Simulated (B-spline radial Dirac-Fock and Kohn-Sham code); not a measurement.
**Dipole and non-dipole photoemission parameters of Lr 4s**

System: neutral lawrencium, [Rn] 5f14 7s2 7p1; threshold 2155.6 eV (orbital energy of the model). Level of theory: Dirac-Hartree-Slater photoionisation with a Latter tail; cross sections with all multipoles, angular parameters from the dipole term and its interference with E2; an atomic code on a B-spline grid.

For linearly polarised light dσ/dΩ = σ/(4π) [1 + β P₂(cos θ) + (δ + γ cos²θ) sin θ cos φ], with θ from the polarisation vector and φ the angle between the beam and the projection of the electron momentum on the plane normal to the polarisation.

```tsv
hν (eV)	σ (kb)	β	γ
2560	13.5	1.086	1.143
2900	11.7	1.191	1.158
2984.4	11.3	1.213	1.160
4000	?	?	?
7240	3.27	1.584	0.651
13500	1.14	1.688	0.055
```

Q: Give the values at 4000 eV.

A: σ = 7.78 kb, β = 1.387, γ = 1.094.

Values without a named source are computed, but for edge energies of neutral atoms, which are taken from tables.
